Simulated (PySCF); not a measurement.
PySCF job for AlH4, SMILES [AlH4-], charge -1, HF/def2-TZVPD. Geometry: PBE0-D3(BJ)/def2-TZVPD. The isomer is the one that the SMILES or the coordinates give; other isomers of the formula were not compared.

```python
import numpy as np
from pyscf import gto, scf, dft, lo
from pyscf.data import radii
from pyscf.prop.polarizability import rks as pol

mol = gto.M(
    atom='''
    Al   -0.00000000    0.00000000   -0.00000000
    H     0.95058046    0.95058047    0.95058047
    H    -0.95058047    0.95058046   -0.95058046
    H    -0.95058046   -0.95058047    0.95058047
    H     0.95058047   -0.95058046   -0.95058047
    ''',
    basis='def2-TZVPD',
    charge=-1,
    spin=0,
    symmetry=True,
    max_memory=1600,
    verbose=4,
)
mf = scf.RHF(mol).density_fit(auxbasis='def2-universal-jkfit')
mf.conv_tol = 1e-10
mf.max_cycle = 100
mf.kernel()
mf.analyze()

# [left out here: the lines that compute and print the populations, bond orders and multipoles]
```

It prints:

```
PySCF version 2.14.0

[INPUT] verbose = 4
[INPUT] num. atoms = 5
[INPUT] num. electrons = 18
[INPUT] charge = -1
[INPUT] spin (= nelec alpha-beta = 2S) = 0
[INPUT] symmetry True subgroup None
[INPUT] Mole.unit = angstrom
[INPUT] Symbol           X                Y                Z      unit          X                Y                Z       unit  Magmom
[INPUT]  1 Al     0.000000000000   0.000000000000   0.000000000000 AA    0.000000000000   0.000000000000   0.000000000000 Bohr   0.0
[INPUT]  2 H      0.950580460000   0.950580470000   0.950580470000 AA    1.796336728763   1.796336747660   1.796336747660 Bohr   0.0
[INPUT]  3 H     -0.950580470000   0.950580460000  -0.950580460000 AA   -1.796336747660   1.796336728763  -1.796336728763 Bohr   0.0
[INPUT]  4 H     -0.950580460000  -0.950580470000   0.950580470000 AA   -1.796336728763  -1.796336747660   1.796336747660 Bohr   0.0
[INPUT]  5 H      0.950580470000  -0.950580460000  -0.950580470000 AA    1.796336747660  -1.796336728763  -1.796336747660 Bohr   0.0

nuclear repulsion = 17.8939358247725
point group symmetry = Td, use subgroup D2
symmetry origin: [0.00000000e+00 0.00000000e+00 1.11160362e-09]
symmetry axis x: [1.00000000e+00 4.38328662e-09 8.76657242e-10]
symmetry axis y: [-4.38328662e-09  1.00000000e+00 -8.76657442e-10]
symmetry axis z: [-8.76657246e-10  8.76657438e-10  1.00000000e+00]
num. orbitals of irrep A = 22
num. orbitals of irrep B1 = 19
num. orbitals of irrep B2 = 19
num. orbitals of irrep B3 = 19
number of shells = 35
number of NR pGTOs = 113
number of NR cGTOs = 79
basis = def2-TZVPD
ecp = {}


[settings echo left out]
init E= -243.668493165337
HOMO (B3) = -0.315114348842675  LUMO (A) = 0.0479202722701766  gap/eV = 9.87868
cycle= 1 E= -244.226377844599  delta_E= -0.558  |g|= 0.179  |ddm|= 1.28
HOMO (B2) = -0.176070650191612  LUMO (A) = 0.183974182800361  gap/eV = 9.79732
cycle= 2 E= -244.244428443884  delta_E= -0.0181  |g|= 0.0429  |ddm|= 0.328
HOMO (B3) = -0.19999245235371  LUMO (A) = 0.182695090257901  gap/eV = 10.41346
cycle= 3 E= -244.245560589216  delta_E= -0.00113  |g|= 0.00578  |ddm|= 0.0868
HOMO (B2) = -0.197718031584446  LUMO (A) = 0.182856105597336  gap/eV = 10.35595
cycle= 4 E= -244.245586479136  delta_E= -2.59e-05  |g|= 0.00141  |ddm|= 0.0186
HOMO (B3) = -0.197855880585287  LUMO (A) = 0.182846869506118  gap/eV = 10.35945
cycle= 5 E= -244.245587272578  delta_E= -7.93e-07  |g|= 0.000303  |ddm|= 0.00231
HOMO (B2) = -0.19784450509843  LUMO (A) = 0.182847741664716  gap/eV = 10.35916
cycle= 6 E= -244.24558737525  delta_E= -1.03e-07  |g|= 6.06e-05  |ddm|= 0.000989
HOMO (B3) = -0.197839381425003  LUMO (A) = 0.182848138987771  gap/eV = 10.35904
cycle= 7 E= -244.245587379467  delta_E= -4.22e-09  |g|= 5.96e-06  |ddm|= 0.00021
HOMO (B2) = -0.197839551763446  LUMO (A) = 0.182848008143132  gap/eV = 10.35904
cycle= 8 E= -244.245587379502  delta_E= -3.47e-11  |g|= 4.86e-07  |ddm|= 2.64e-05
HOMO (B2) = -0.197839653558613  LUMO (A) = 0.18284799573787  gap/eV = 10.35904
Extra cycle  E= -244.245587379501  delta_E= 3.41e-13  |g|= 1.48e-07  |ddm|= 1.35e-06
converged SCF energy = -244.245587379501
**** SCF Summaries ****
Total Energy =                        -244.245587379501359
Nuclear Repulsion Energy =              17.893935824772456
One-electron Energy =                 -378.975052428821527
Two-electron Energy =                  116.835529224547727
Two-electron Coulomb Energy =          136.551954036232729
DFT Exchange-Correlation Energy =      -19.716424811685002
HOMO-LUMO gap [eV] =                    10.359038578052962
Wave-function symmetry = A
occupancy for each irrep:      A   B1   B2   B3
                               3    2    2    2
**** MO energy ****
MO #1 (A #1), energy= -58.2193513432013 occ= 2
MO #2 (A #2), energy= -4.63436828902657 occ= 2
MO #3 (B1 #1), energy= -2.94931019819792 occ= 2
MO #4 (B2 #1), energy= -2.94931019820768 occ= 2
MO #5 (B3 #1), energy= -2.94931019820768 occ= 2
MO #6 (A #3), energy= -0.356827778093921 occ= 2
MO #7 (B1 #2), energy= -0.197839653879165 occ= 2
MO #8 (B2 #2), energy= -0.197839653558613 occ= 2
MO #9 (B3 #2), energy= -0.197839653558613 occ= 2
MO #10 (A #4), energy= 0.18284799573787 occ= 0
MO #11 (B1 #3), energy= 0.255814021744863 occ= 0
MO #12 (B2 #3), energy= 0.255814021669607 occ= 0
MO #13 (B3 #3), energy= 0.255814021669604 occ= 0
MO #14 (A #5), energy= 0.256288993816866 occ= 0
MO #15 (A #6), energy= 0.256288993902532 occ= 0
MO #16 (B1 #4), energy= 0.303599358482844 occ= 0
MO #17 (B2 #4), energy= 0.303599358498643 occ= 0
MO #18 (B3 #4), energy= 0.303599358498638 occ= 0
MO #19 (A #7), energy= 0.38486100069078 occ= 0
MO #20 (B1 #5), energy= 0.423342271494047 occ= 0
MO #21 (B2 #5), energy= 0.42334227121168 occ= 0
MO #22 (B3 #5), energy= 0.42334227121168 occ= 0
MO #23 (A #8), energy= 0.469411111090865 occ= 0
MO #24 (A #9), energy= 0.471308906589339 occ= 0
MO #25 (A #10), energy= 0.471308906840064 occ= 0
MO #26 (B1 #6), energy= 0.502102402955313 occ= 0
MO #27 (B2 #6), energy= 0.502102403065518 occ= 0
MO #28 (B3 #6), energy= 0.502102403065521 occ= 0
MO #29 (B1 #7), energy= 0.587870147351023 occ= 0
MO #30 (B2 #7), energy= 0.587870147264042 occ= 0
MO #31 (B3 #7), energy= 0.587870147264121 occ= 0
MO #32 (B1 #8), energy= 0.59205566388185 occ= 0
MO #33 (B2 #8), energy= 0.592055664127482 occ= 0
MO #34 (B3 #8), energy= 0.592055664127483 occ= 0
MO #35 (A #11), energy= 0.719373608662696 occ= 0
MO #36 (A #12), energy= 0.722468535263294 occ= 0
MO #37 (A #13), energy= 0.722468535809583 occ= 0
MO #38 (B1 #9), energy= 0.796729971279059 occ= 0
MO #39 (B2 #9), energy= 0.796729971340942 occ= 0
MO #40 (B3 #9), energy= 0.796729971340951 occ= 0
MO #41 (B2 #10), energy= 0.914866789215855 occ= 0
MO #42 (B3 #10), energy= 0.914866789215866 occ= 0
MO #43 (B1 #10), energy= 0.914866789666154 occ= 0
MO #44 (A #14), energy= 0.930047397638464 occ= 0
MO #45 (B1 #11), energy= 1.21467453645553 occ= 0
MO #46 (B2 #11), energy= 1.21467453648387 occ= 0
MO #47 (B3 #11), energy= 1.21467453648388 occ= 0
MO #48 (B1 #12), energy= 1.28107751546494 occ= 0
MO #49 (B2 #12), energy= 1.28107751543702 occ= 0
MO #50 (B3 #12), energy= 1.28107751543702 occ= 0
MO #51 (A #15), energy= 1.32666760964876 occ= 0
MO #52 (A #16), energy= 1.32666761060616 occ= 0
MO #53 (B1 #13), energy= 1.39089777900373 occ= 0
MO #54 (B2 #13), energy= 1.3908977802465 occ= 0
MO #55 (B3 #13), energy= 1.39089778024653 occ= 0
MO #56 (A #17), energy= 1.42724208820859 occ= 0
MO #57 (A #18), energy= 2.24280314182543 occ= 0
MO #58 (A #19), energy= 2.242803142826 occ= 0
MO #59 (B2 #14), energy= 2.28236011557625 occ= 0
MO #60 (B3 #14), energy= 2.28236011557624 occ= 0
MO #61 (B1 #14), energy= 2.28236011778048 occ= 0
MO #62 (B2 #15), energy= 2.43531401638844 occ= 0
MO #63 (B3 #15), energy= 2.43531401638844 occ= 0
MO #64 (B1 #15), energy= 2.43531401822304 occ= 0
MO #65 (A #20), energy= 2.52245248437865 occ= 0
MO #66 (B1 #16), energy= 2.60402621200002 occ= 0
MO #67 (B2 #16), energy= 2.60402621187539 occ= 0
MO #68 (B3 #16), energy= 2.60402621187539 occ= 0
MO #69 (B1 #17), energy= 2.91896061336322 occ= 0
MO #70 (B2 #17), energy= 2.9189606141319 occ= 0
MO #71 (B3 #17), energy= 2.91896061413193 occ= 0
MO #72 (A #21), energy= 3.36462731634605 occ= 0
MO #73 (B2 #18), energy= 3.4202774210417 occ= 0
MO #74 (B3 #18), energy= 3.42027742104172 occ= 0
MO #75 (B1 #18), energy= 3.42027742170832 occ= 0
MO #76 (A #22), energy= 8.20564424754865 occ= 0
MO #77 (B1 #19), energy= 10.363072656447 occ= 0
MO #78 (B2 #19), energy= 10.3630726563682 occ= 0
MO #79 (B3 #19), energy= 10.3630726563683 occ= 0
 ** Mulliken pop on meta-lowdin orthogonal AOs  **
 ** Mulliken pop  **
pop of  0 Al 1s           1.99999
pop of  0 Al 2s           1.99975
pop of  0 Al 3s           0.91665
pop of  0 Al 4s           0.00023
pop of  0 Al 5s           0.00002
pop of  0 Al 6s           0.00022
pop of  0 Al 2px          1.99999
pop of  0 Al 2py          1.99999
pop of  0 Al 2pz          1.99999
pop of  0 Al 3px          0.65627
pop of  0 Al 3py          0.65627
pop of  0 Al 3pz          0.65627
pop of  0 Al 4px          0.00077
pop of  0 Al 4py          0.00077
pop of  0 Al 4pz          0.00077
pop of  0 Al 5px          0.00001
pop of  0 Al 5py          0.00001
pop of  0 Al 5pz          0.00001
pop of  0 Al 6px          0.00033
pop of  0 Al 6py          0.00033
pop of  0 Al 6pz          0.00033
pop of  0 Al 3dxy         0.01231
pop of  0 Al 3dyz         0.01231
pop of  0 Al 3dz^2        0.00000
pop of  0 Al 3dxz         0.01231
pop of  0 Al 3dx2-y2      0.00000
pop of  0 Al 4dxy         0.00042
pop of  0 Al 4dyz         0.00042
pop of  0 Al 4dz^2        0.00000
pop of  0 Al 4dxz         0.00042
pop of  0 Al 4dx2-y2      0.00000
pop of  0 Al 5dxy         0.00001
pop of  0 Al 5dyz         0.00001
pop of  0 Al 5dz^2        0.00000
pop of  0 Al 5dxz         0.00001
pop of  0 Al 5dx2-y2      0.00000
pop of  0 Al 4f-3         0.00008
pop of  0 Al 4f-2         0.00077
pop of  0 Al 4f-1         0.00005
pop of  0 Al 4f+0         0.00013
pop of  0 Al 4f+1         0.00005
pop of  0 Al 4f+2         0.00000
pop of  0 Al 4f+3         0.00008
pop of  1 H 1s            1.25909
pop of  1 H 2s            0.00113
pop of  1 H 3s            0.00263
pop of  1 H 2px           0.00041
pop of  1 H 2py           0.00041
pop of  1 H 2pz           0.00041
pop of  1 H 3px           0.00128
pop of  1 H 3py           0.00128
pop of  1 H 3pz           0.00128
pop of  2 H 1s            1.25909
pop of  2 H 2s            0.00113
pop of  2 H 3s            0.00263
pop of  2 H 2px           0.00041
pop of  2 H 2py           0.00041
pop of  2 H 2pz           0.00041
pop of  2 H 3px           0.00128
pop of  2 H 3py           0.00128
pop of  2 H 3pz           0.00128
pop of  3 H 1s            1.25909
pop of  3 H 2s            0.00113
pop of  3 H 3s            0.00263
pop of  3 H 2px           0.00041
pop of  3 H 2py           0.00041
pop of  3 H 2pz           0.00041
pop of  3 H 3px           0.00128
pop of  3 H 3py           0.00128
pop of  3 H 3pz           0.00128
pop of  4 H 1s            1.25909
pop of  4 H 2s            0.00113
pop of  4 H 3s            0.00263
pop of  4 H 2px           0.00041
pop of  4 H 2py           0.00041
pop of  4 H 2pz           0.00041
pop of  4 H 3px           0.00128
pop of  4 H 3py           0.00128
pop of  4 H 3pz           0.00128
 [note: PySCF takes these on meta-Lowdin orbitals]
 ** Mulliken atomic charges  **
charge of    0Al =      0.07165
charge of    1H =     -0.26791
charge of    2H =     -0.26791
charge of    3H =     -0.26791
charge of    4H =     -0.26791

WARN: System has nonzero charge -1; the dipole moment is origin-dependent.
Location of origin: [0. 0. 0.]

Dipole moment(X, Y, Z, Debye):  0.00000, -0.00000, -0.00000
Mulliken charges [-0.101  -0.2248 -0.2248 -0.2248 -0.2248] spin [0. 0. 0. 0. 0.]
lowdin charges [-0.0492 -0.2377 -0.2377 -0.2377 -0.2377] spin [0. 0. 0. 0. 0.]
meta_lowdin charges [ 0.0716 -0.2679 -0.2679 -0.2679 -0.2679] spin [0. 0. 0. 0. 0.]
IAO charges [ 0.2746 -0.3187 -0.3187 -0.3187 -0.3187] spin [0. 0. 0. 0. 0.]
bond order Al1-H2: Mayer 0.940, Wiberg (Lowdin) 0.969
bond order Al1-H3: Mayer 0.940, Wiberg (Lowdin) 0.969
bond order H2-H3: Mayer 0.005, Wiberg (Lowdin) 0.117
bond order Al1-H4: Mayer 0.940, Wiberg (Lowdin) 0.969
bond order H2-H4: Mayer 0.005, Wiberg (Lowdin) 0.117
bond order H3-H4: Mayer 0.005, Wiberg (Lowdin) 0.117
bond order Al1-H5: Mayer 0.940, Wiberg (Lowdin) 0.969
bond order H2-H5: Mayer 0.005, Wiberg (Lowdin) 0.117
bond order H3-H5: Mayer 0.005, Wiberg (Lowdin) 0.117
bond order H4-H5: Mayer 0.005, Wiberg (Lowdin) 0.117
dipole / D [ 0. -0. -0.] traceless quadrupole (Buckingham) / D A [[ 0.  0.  0.]
 [ 0.  0. -0.]
 [ 0. -0. -0.]]
ESP charges [ 0.636 -0.409 -0.409 -0.409 -0.409]
Isotropic polarizability 49.6170795468
Polarizability anisotropy 2.72084719201e-08
```

The calculation finished and met its thresholds.
